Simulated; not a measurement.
A geometry optimisation was started from the structure below. BHF, start shape: linear.

```xyz
3

B      0.0000     0.0000     0.0881
H      0.0000     0.0000     1.2568
F      0.0000     0.0000    -1.3449
```
Charge 0, spin multiplicity 2.

Method: PBE/def2-TZVP, unrestricted as run.

After 6 energy evaluations the energy has fallen by 6.15 kcal/mol and the intended bonds are there, in a shape that is linear. The end point (C∞v): first-order saddle, 1390i cm⁻¹. The lowest imaginary mode moves mainly H2. The symmetry of the start probably held the run here.
Displaced along the imaginary mode, the structure relaxes by a further 25.3 kcal/mol and now the bonds are those of the previous point, in a shape that is bent, 121° (now against before: B–H 1.21 against 1.17 Å; sorted bond angles differing by up to 59°). The end point (Cs): minimum.

Final geometry:
Distances (Å): B1–H2 1.214, B1–F3 1.313; angles (°): H2–B1–F3 120.6.

At the end point <S²> = 0.75. At the first point: This linear structure has bending modes that are not degenerate, as happens for one component of a Π or Δ state; one real determinant describes such a state only in part. At the first point: The multiplicity was held at 2; other spin states were not compared, and one may lie lower. Bonds are judged by distance (1.2 times the sum of covalent radii, 1.32 for bridging hydrogen, 1.5 where pieces are held stiffly; atoms across a flat four-ring of two O, N, S or halogen bridges, and doubly bridged s-block atoms, are not joined).
